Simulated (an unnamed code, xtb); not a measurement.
# Relative energy of two structures of C2H5GeO

Structure a: `C[CH2][Ge]=[O]`, a doublet. Structure b: a doublet given by its coordinates. Both are isolated molecules in the gas phase, relaxed with BLYP-D3(BJ)/def2-SVP; the shapes shown needn't be the lowest conformers.

a (Å):

```xyz
9

C     0.2725   -0.7640    0.1288
C    -0.7683    0.3372    0.2976
Ge   -2.7746   -0.3495    0.2352
O    -3.8302    0.9523    0.4274
H     0.1733   -1.2840   -0.8455
H     0.2015   -1.5293    0.9280
H     1.2995   -0.3397    0.1712
H    -0.7614    1.0980   -0.5085
H    -0.7326    0.8509    1.2792
```

b (Å):

```xyz
9

C     0.1177    0.7543    0.0563
C     0.3461    1.5676   -1.0789
Ge    1.9000   -0.1812   -1.1377
O     0.6743   -1.1938   -2.1097
H     1.1359   -1.9365   -2.5485
H     0.4981    1.0443    1.0474
H    -0.6255   -0.0548    0.0201
H     0.9094    2.5095   -0.9976
H    -0.2178    1.3976   -2.0071
```

Close contacts (Å): C1–C2 1.42, C1–Ge3 2.34, C2–Ge3 2.34, Ge3–O4 1.86, C1–H6 1.10, C1–H7 1.10, C2–H8 1.10, C2–H9 1.10, O4–H5 0.98.

Question: Estimate E(b) − E(a) at the level CCSD(T)/def2-SVP + ΔMP2/def2-TZVPP.

Answer: Calculated at CCSD(T)/def2-SVP + ΔMP2/def2-TZVPP: E(b) − E(a) = −39.4 kJ/mol, so structure b lies lower.

How the difference moves with the method:

| level | geometry | E(b) − E(a) (kJ/mol) | departure from the last row (kJ/mol) | job, with rough time for the two |
| --- | --- | --- | --- | --- |
| GFN2-xTB | GFN2-xTB | +28.0 | +67.4 | optimisation |
| HF/STO-3G | GFN2-xTB | +131.7 | +171.1 | single point, 13 s |
| r2SCAN-D4/def2-SVP | GFN2-xTB | −35.1 | +4.3 | single point, 17 s |
| BLYP-D3(BJ)/def2-SVP | BLYP-D3(BJ)/def2-SVP | −14.6 | +24.8 | optimisation, 2.2 min |
| HF/def2-SVP | BLYP-D3(BJ)/def2-SVP | −18.3 | +21.1 | part of the CCSD(T) run |
| MP2/def2-SVP | BLYP-D3(BJ)/def2-SVP | −88.9 | −49.5 | part of the CCSD(T) run |
| CCSD(T)/def2-SVP | BLYP-D3(BJ)/def2-SVP | −10.1 | +29.3 | single point |
| CCSD(T)/def2-SVP + ΔMP2/def2-TZVPP | BLYP-D3(BJ)/def2-SVP | −39.4 |  | single point, 6.6 min |

GFN2-xTB, HF/STO-3G put the two in the other order. The largest departure from CCSD(T)/def2-SVP + ΔMP2/def2-TZVPP is that of HF/STO-3G, 171.1 kJ/mol. The last row adds to CCSD(T) the change of the MP2 difference between the two basis sets, here −29.3 kJ/mol, a large step that makes the value less sure.

With harmonic frequencies from BLYP-D3(BJ)/def2-SVP (ideal gas, rigid rotor, one conformer each, 1000 K, 1 atm): on the last row, ΔE + ΔZPE = −42.8 kJ/mol. A mode under 50 cm⁻¹ makes harmonic enthalpies and free energies unreliable, so none is given.

The T1 diagnostic of structure a is large, so the coupled-cluster value is less sure. Open shells are spin-unrestricted, with notable spin contamination under HF/STO-3G. The correlated steps freeze 12 core orbitals; the filled d shell of Ge is correlated, in a basis made for valence electrons. Run with the unnamed code, xtb 6.7.1; the last row on 2 threads of Intel(R) Xeon(R) Processor @ 2.50GHz (Skylake/Cascade Lake) on a shared host.
